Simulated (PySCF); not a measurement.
C2H9AlO2, neutral, multiplicity 1. Atoms are numbered in the order given.

```xyz
14

Al     0.1983    -0.0969    -0.1350
C      1.2253     1.5469    -0.4709
H      1.9560     1.3970    -1.2860
H      1.8091     1.8738     0.4086
H      0.5847     2.3923    -0.7800
C      1.0371    -1.7200     0.5840
H      1.7036    -1.4932     1.4348
H      1.6602    -2.2278    -0.1744
H      0.2941    -2.4567     0.9358
O     -1.2537    -0.3032    -1.1369
H     -1.4556    -1.0627    -1.6895
O     -1.1999     0.5542     1.1891
H     -1.8678     0.3542     0.4843
H     -1.2077     1.5137     1.3246
```

Coordinates come from a B3LYP-D3(BJ)/def2-SVP optimisation. The structure was generated by enumeration; whether it is a known compound was not checked. Other conformers were not sampled.

Level of theory: PySCF with r2SCAN/def2-TZVP.

ESP charges are fitted to the potential on shells at 1.4 to 2.0 van der Waals radii. Atomic charges (e):

| atom | ESP fit | meta-Löwdin | Mulliken | Löwdin |
|---|---|---|---|---|
| Al1 | (withheld) | 0.99 | 0.65 | -0.19 |
| C2 | (withheld) | -0.69 | -0.62 | -0.50 |
| H3 | 0.16 | 0.13 | 0.12 | 0.13 |
| H4 | 0.15 | 0.12 | 0.12 | 0.13 |
| H5 | 0.15 | 0.11 | 0.11 | 0.13 |
| C6 | (withheld) | -0.69 | -0.61 | -0.50 |
| H7 | 0.19 | 0.12 | 0.12 | 0.13 |
| H8 | 0.18 | 0.12 | 0.12 | 0.13 |
| H9 | 0.19 | 0.12 | 0.12 | 0.13 |
| O10 | -0.96 | -0.83 | -0.66 | -0.19 |
| H11 | (withheld) | 0.34 | 0.31 | 0.17 |
| O12 | -0.68 | -0.59 | -0.50 | 0.00 |
| H13 | 0.41 | 0.38 | 0.37 | 0.22 |
| H14 | 0.43 | 0.37 | 0.36 | 0.20 |

### Question
Some entries are withheld; supply them. (The exact figures need the calculation; the answer reports its results.)

### Answer

- Al1, ESP fit: 1.16
- C2, ESP fit: -0.85
- C6, ESP fit: -0.96
- H11, ESP fit: 0.44
